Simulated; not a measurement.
Reaction (cleavage of the Si–Ge bond): `C[SiH](F)[GeH3]` + `N[SiH](Cl)Cl` → `C[SiH](F)N[SiH](Cl)Cl` + GeH₄

Computed with an electronic-structure code on PBE0-D4/def2-TZVP structures; ΔE is electronic, products minus reactants. CCSD(T)/CBS is the MP2 limit (def2-TZVPP, def2-QZVPP) plus CCSD(T) − MP2 in def2-TZVPP, frozen cores. DFT in def2-TZVPP. B3LYP here is the variant with VWN-RPA as its local correlation; programs differ in this. For Ge outer-core shells are correlated without core-valence functions, which leaves a few kJ/mol of doubt a bond. Scalar relativity is left out up to krypton. One conformer a species, not always the lowest.

```json
{"species": "`C[SiH](F)[GeH3]`", "B3LYP-D4 energy (Eh)": "-2508.88747"}
{"species": "`N[SiH](Cl)Cl`", "B3LYP-D4 energy (Eh)": "-1266.71620"}
{"species": "`C[SiH](F)N[SiH](Cl)Cl`", "B3LYP-D4 energy (Eh)": "-1696.18580"}
{"species": "GeH₄", "B3LYP-D4 energy (Eh)": "-2079.44537"}
```

Work out ΔE.

ΔE = (-1696.18580) + (-2079.44537) − (-2508.88747) − (-1266.71620) = -0.02750 Eh = -72.2 kJ/mol. CCSD(T)/CBS gives -72.7 kJ/mol.

Largest T1 diagnostic among the species: 0.012.

The D4 term adds −9.2 kJ/mol with B3LYP and −5.5 kJ/mol with PBE0; it sums over pairs of atoms, weighted by their polarisabilities, and B3LYP, whose exchange is more repulsive, gets the larger term. From PBE to PBE0 (25 % exact exchange), in def2-TZVPP and without D4, ΔE moves by −6.7 kJ/mol.

Wall-clock times of runs on species here (5 to 13 atoms): PBE0-D4/def2-TZVPP single point (4 runs), 0.7 to 8 s each on 2 to 4 threads, plus one NVIDIA H100 GPU for one of the runs; PBE0-D4/def2-TZVP vibrational analysis (3 runs), 17 s to 3 min each on 2 to 4 threads. They ran on AMD EPYC 7R13 or Intel Xeon Platinum 8259CL (where recorded). Some hosts and some GPUs were shared, and the program was a development build.
